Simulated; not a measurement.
Species: Mo IX. Configuration: [Ar] 3d10 4s2 4p4. Calculated with a radial shooting solver on a logarithmic mesh with Libxc functionals: Dirac Kohn-Sham, OLYP, spin-unpolarised, spherical densities, finite nucleus; open shells are shared between the two j in proportion to 2j + 1; Fermi nuclear charge, rms radius 4.4091 fm.

Normalised radial functions P(r) = r R(r) (large component), r in bohr:

```
   r/bohr * 3p3/2, o 3d5/2 (the largest magnitude, 1.65, reaches the edge; | marks zero, & curves that meet)
 0.004378                             &
 0.005656                             &
 0.007306                             o*
 0.009513                             o*
  0.01229                             o *
  0.01587                             o  *
  0.02067                             o   *
   0.0267                             o     *
  0.03477                             |o      *
  0.04491                             |o         *
  0.05801                             |  o         *
  0.07554                             |   o          *
  0.09758                             |      o      *
    0.126                             |         *o
   0.1641                             |*               o
    0.212                  *          |                     o
   0.2739        *                    |                        o
   0.3566  *                          |                        o
   0.4606    *                        |                     o
    0.595           *                 |               o
   0.7748                    *        |        o
    1.001                          *  |   o
    1.293                            *|o
    1.684                             &
    2.175                             &
    2.809                             &
    3.658                             &
```

3p3/2: eigenvalue -507.59 eV, 1 radial node at r = 0.168 bohr, <r> = 0.432 bohr, 90 % of the charge inside 0.652 bohr. 3d5/2: eigenvalue -354.04 eV, 0 radial nodes, <r> = 0.413 bohr, 90 % of the charge inside 0.658 bohr.

The run behind this took 0.1 s (wall time) on one thread of AMD EPYC 7R43. The host was shared, so the time is rough.
